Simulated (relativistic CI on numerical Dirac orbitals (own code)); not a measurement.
**Slater and spin-orbit integrals, Po**

Calculated at this level of theory: Dirac-Coulomb-Breit CI, separate exchange-only KLI orbitals for each configuration, a model potential for QED, valence Slater integrals scaled by 0.85, P86 correlation energy added to each configuration (own radial code, finite nucleus).

Slater integrals F^k, G^k are unscaled and averaged over j, outside the closed core [Xe] 4f14 5d10; ζ comes from projecting the Hamiltonian with its Breit term on Σ l·s of the shell.

- 6s2 6p4: F^2(6p,6p) = 36945, ζ(6p) = 13182 cm⁻¹; <r>(6p) = 2.835, <r^2>(6p) = 9.3 (bohr units).
- 6s2 6p3 7s: F^2(6p,6p) = 39119, ζ(6p) = 14843, G^1(6p,7s) = 3887.4 cm⁻¹; <r>(6p) = 2.702, <r^2>(6p) = 8.396, <r>(7s) = 6.581, <r^2>(7s) = 49.2 (bohr units).
- 6s2 6p3 6d: F^2(6p,6p) = 39531, ζ(6p) = 15011, F^2(6p,6d) = 7044.5, G^1(6p,6d) = 5019.9, G^3(6p,6d) = 3019.7, ζ(6d) = -44.732 cm⁻¹; <r>(6p) = 2.68, <r^2>(6p) = 8.238, <r>(6d) = 8.995, <r^2>(6d) = 96.34 (bohr units).

In this model ζ of a weakly bound d, f or g electron outside closed shells comes out too small, for d by up to a factor of two or three and at times with the wrong sign; that of an outer p electron is too small as well.

Correlation outside the listed configurations is missing or only estimated: errors of thousands of cm⁻¹ between configurations and terms are usual at this charge. Rates and lifetimes follow the computed energies and can be off by large factors. The fine structure of a lone outer electron comes out too small, for d and f at times inverted, and misplaced configurations move strength between like terms. 4 of the 5 excited levels that our extract of the measured tables holds in this range could be paired (the sources list more); they are missed by 525 cm⁻¹ on average and 1094 at most, and levels without a partner can miss by more. Some levels of the ground configuration have no partner and can miss by 10 % or more.

Averages of the first 10 configurations, taken without configuration mixing, which lowers the lowest level and can move excited configurations by several eV; other configurations of the list can lie among them:

| Configuration | Parity | States | Average energy above the lowest level (eV) |
| --- | --- | --- | --- |
| 6s2 6p4 | even | 15 | 1.9 |
| 6s2 6p3 7s | odd | 40 | 7.9 |
| 6s2 6p3 6d | odd | 200 | 9.5 |
| 6s2 6p3 8s | odd | 40 | 9.9 |
| 6s 6p5 | odd | 12 | 14.4 |
| 6s2 6p3 7p | even | 120 | 9.1 |
| 6s2 6p3 8p | even | 120 | 10.3 |
| 6s2 6p3 7d | odd | 200 | 10.4 |
| 6s2 6p2 6d2 | even | 675 | 19.4 |
| 6s2 6p3 5f | even | 280 | 10.4 |

The run behind this took 2.6 s on one thread (processor not recorded).
